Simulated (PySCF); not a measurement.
How methods differ on the ionisation energy of Po⁺

Po⁺ [Xe] 4f14 5d10 6s2 6p3 (4S) → Po²⁺ [Xe] 4f14 5d10 6s2 6p2 (3P), as a difference of total energies. Calculation: PySCF 2.14, in aug-cc-pwCVTZ-PP with ECP60MDF; scalar relativity through the core potential. Correlated levels: valence: 5s2 5p6 5d10 frozen. The calculations carry no spin-orbit coupling.

```
           method  ionisation energy (eV)
              UHF                  17.457
    MP2 (valence)                  17.826
SCS-MP2 (valence)                  17.713
   CCSD (valence)                  17.833
CCSD(T) (valence)                  17.854
```

Q: How much does correlation contribute at CCSD(T) (valence)?

A: 17.854 − (17.457) = 0.397 eV, measured against UHF.

Spin-orbit coupling is strong in these open shells (close to jj coupling). The scalar numbers leave it out and a first-order estimate fails, so it can dominate the gap to the real levels.

Errors of the correlated levels include the incompleteness of this basis and the frozen core.

For comparison: 19.3 ± 1.7 eV (semi-empirical (NIST evaluation); NIST Atomic Spectra Database, ionization energies).
